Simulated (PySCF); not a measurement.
Field gradients from PBE0/pcSseg-1 densities (PySCF, non-relativistic) at GFN2-xTB geometries, isolated species, one conformer each; χzz is the principal value of largest magnitude, with Q(14N) = 0.02044 b, Q(17O) = −0.0256 b. Where η is near 1, a small change in the tensor can flip the sign of χzz. GFN2-xTB bond lengths can be off by several hundredths of an ångström, more for odd bonds, and the gradients follow them. The basis is small and wasn't made for field gradients, so the couplings can be 20 % off.

(1) Rank these 14N sites by the size of the quadrupole coupling, smallest first.
A. The primary amine nitrogen of `NCC1=C[SiH2]C1([SiH3])[SiH3]`
B. The imine nitrogen of `C/C=N\C=O`
C. The amide nitrogen of `C=C=C=CC(=O)NC`
D. N6 (pyrrole-type nitrogen) in `[CH3:1][Si:2]([CH3:3])([CH3:4])[c:5]1[nH:6][n:7][n:8][c:9]1[C:10]#[N:11]`
E. N5 (pyrrole-type nitrogen) in `[CH3:1][Si:2]([CH3:3])([CH3:4])[n:5]1[n:6][cH:7][c:8]([C:9]#[N:10])[n:11]1`
F. N2 (silicon-bound nitrogen) in `[CH3:1][NH:2][Si@H:3]([CH2:4][SiH2:5][CH3:6])[SiH2:7][NH2:8]`

(2) Rank these 17O sites by the size of the quadrupole coupling, smallest first.
A. The carbonyl oxygen of `C/C=N\C=O`
B. The amide oxygen of `C#CCNC(=O)C=C`
C. The furan-type oxygen of `FC(F)(F)c1nnco1`
D. The alcohol oxygen of `C=C[C@H](Cl)CO`
E. The amide oxygen of `C=C=C=CC(=O)NC`

## Answers

(1) D (2.709 MHz), E (3.159 MHz), B (4.240 MHz), C (4.785 MHz), F (4.992 MHz), A (5.366 MHz).

(2) C (8.114 MHz), B (9.083 MHz), E (9.598 MHz), A (10.90 MHz), D (11.61 MHz).

All sites together:

```
nucleus                                                                                                      site  Vzz (au)     η  χzz (MHz)
    14N                                                the primary amine nitrogen of NCC1=C[SiH2]C1([SiH3])[SiH3]    -1.117  0.19     -5.366
    14N                                                                      the amide nitrogen of C=C=C=CC(=O)NC    -0.996  0.10     -4.785
    14N               N2 (silicon-bound nitrogen) in [CH3:1][NH:2][Si@H:3]([CH2:4][SiH2:5][CH3:6])[SiH2:7][NH2:8]    -1.039  0.37     -4.992
    14N  N5 (pyrrole-type nitrogen) in [CH3:1][Si:2]([CH3:3])([CH3:4])[n:5]1[n:6][cH:7][c:8]([C:9]#[N:10])[n:11]1     0.658  0.33      3.159
    14N    N6 (pyrrole-type nitrogen) in [CH3:1][Si:2]([CH3:3])([CH3:4])[c:5]1[nH:6][n:7][n:8][c:9]1[C:10]#[N:11]    -0.564  0.53     -2.709
    14N                                                                           the imine nitrogen of C/C=N\C=O    -0.883  0.32     -4.240
    17O                                                                          the carbonyl oxygen of C/C=N\C=O    -1.812  0.23      10.90
    17O                                                                  the furan-type oxygen of FC(F)(F)c1nnco1     1.349  0.06     -8.114
    17O                                                                         the amide oxygen of C#CCNC(=O)C=C    -1.510  0.13      9.083
    17O                                                                        the amide oxygen of C=C=C=CC(=O)NC    -1.596  0.06      9.598
    17O                                                                      the alcohol oxygen of C=C[C@H](Cl)CO    -1.930  0.92      11.61
```

Cost: 9 timed runs behind this (PBE0/pcSseg-1 NMR shielding; inputs of 10 to 24 atoms) needed 20 to 77 s of wall time each (median 49 s), on one thread of various Arm Neoverse and Intel Xeon processors (where recorded). Some hosts were shared with other jobs.
